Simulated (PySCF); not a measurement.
Ce(III) with different ligands

Computed with PySCF 2.14.0, PBE0, def2-SVP on the ligands, density fitting, scalar-relativistic core potentials, no spin-orbit coupling, vacuum. The metal has lcecp-1-SVP with ECP47. Each complex is relaxed within the symmetry of a template of the same shape. Distances are means of the shortest metal–ligand contacts, charges and spins Mulliken's; removal energies are rigid, with the ligand's formal charge and no counterpoise, so too large; for an anion taken off a cation in vacuum most of it is the attraction of opposite charges, and multiply charged cations can part far more cheaply with an electron moved from ligand to metal. lcecp potentials hold a fixed number of 4f electrons in the core, out of states, spins and gaps. Ligands: NCS thiocyanate bound by N.

| complex | point group | M–first ligand (Å) | charge on M (e) | removal of one first-named ligand (eV) | strongest infrared band, degenerate modes summed (cm⁻¹) | unstable modes (below −25 cm⁻¹) |
| --- | --- | --- | --- | --- | --- | --- |
| [Ce(BH4)2]+ | C2 | 2.241 | 1.14 | 13.16 | 2204 | 0 |
| [Ce(NCS)2]+ | C2v | 2.180 | 1.52 | 12.40 | 2001 | 0 |

Order these by the energy to remove one first-named ligand, lowest first.
A. [CeF2]+
B. [Ce(SH)2]+
C. [Ce(CH3)2]+
D. [Ce(OCH3)2]+
E. [CeI2]+

E (12.11), B (13.86), C (14.96), D (15.64), A (16.99).

What else do they give?


```json
{"complex": "[Ce(OCH3)2]+", "point group": "C2v", "M–first ligand (Å)": "2.052", "charge on M (e)": "1.49", "removal of one first-named ligand (eV)": "15.64", "strongest infrared band, degenerate modes summed (cm⁻¹)": "–", "unstable modes (below −25 cm⁻¹)": "2 (soft)"}
{"complex": "[Ce(CH3)2]+", "point group": "C2", "M–first ligand (Å)": "2.360", "charge on M (e)": "1.35", "removal of one first-named ligand (eV)": "14.96", "strongest infrared band, degenerate modes summed (cm⁻¹)": "452", "unstable modes (below −25 cm⁻¹)": "0"}
{"complex": "[Ce(SH)2]+", "point group": "C2v", "M–first ligand (Å)": "2.589", "charge on M (e)": "1.17", "removal of one first-named ligand (eV)": "13.86", "strongest infrared band, degenerate modes summed (cm⁻¹)": "361", "unstable modes (below −25 cm⁻¹)": "0"}
{"complex": "[CeI2]+", "point group": "C2v", "M–first ligand (Å)": "2.838", "charge on M (e)": "1.17", "removal of one first-named ligand (eV)": "12.11", "strongest infrared band, degenerate modes summed (cm⁻¹)": "219", "unstable modes (below −25 cm⁻¹)": "0"}
{"complex": "[CeF2]+", "point group": "C2v", "M–first ligand (Å)": "2.023", "charge on M (e)": "1.73", "removal of one first-named ligand (eV)": "16.99", "strongest infrared band, degenerate modes summed (cm⁻¹)": "625", "unstable modes (below −25 cm⁻¹)": "0"}
```

Members with unstable modes aren't minima as they stand: saddle points kept by symmetry or, where the modes are soft, flat surfaces and noise. Moved off a saddle point of the template and relaxed again: [Ce(CH3)2]+. One start shape was tried for each, so a minimum needn't be the lowest isomer.

Time and hardware: 28 timed runs behind this (inputs of 3 to 11 atoms) took 0.3 s to 2.2 min of wall time each (median 20 s), on 2 threads of various Arm Neoverse and Intel Xeon processors. The hosts were shared with other jobs.
